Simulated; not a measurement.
The mean radii <r> (bohr) of the occupied orbitals of an atom or ion are listed with their occupations. Calculated with a radial shooting solver on a logarithmic mesh with Libxc functionals: scalar-relativistic Kohn-Sham, PBE, spin-polarised, spherical densities, finite nucleus; Fermi nuclear charge, rms radius of each element as measured or else 0.836 A^(1/3) + 0.57 fm.

| orbital | occ. | <r> |
|---|---|---|
| 1s | 2 | 0.008801 |
| 2s | 2 | 0.03707 |
| 2p | 6 | 0.03876 |
| 3s | 2 | 0.09761 |
| 3p | 6 | 0.1092 |
| 3d | 10 | 0.1015 |
| 4s | 2 | 0.2081 |
| 4p | 6 | 0.2385 |
| 4d | 10 | 0.2469 |
| 4f | 14 | 0.2330 |
| 5s | 2 | 0.4069 |
| 5p | 6 | 0.4780 |
| 5d | 10 | 0.5352 |
| 6s | 2 | 0.8025 |
| 5f | 14 | 0.6110 |
| 6p | 6 | 1.000 |
| 6d | 10 | 1.299 |
| 7s | 2 | 1.791 |
| 7p | 6 | 2.696 |

Name the element and its charge. Open shells, if any, are filled with parallel spins first.

Answer. Z = 118, oganesson, charge 0: Og in [Rn] 5f14 6d10 7s2 7p6. The 1s radius gives Z: for a bare nucleus <r> = (2 gamma + 1)/(2Z) with gamma = sqrt(1 - (Z/c)^2), 0.008546 bohr for Z = 118, and screening makes it slightly larger (0.008801 here). The occupations add up to 118, and the charge is Z minus that.

Cost: the run behind this took 2.4 s of wall time on one thread (processor not recorded).
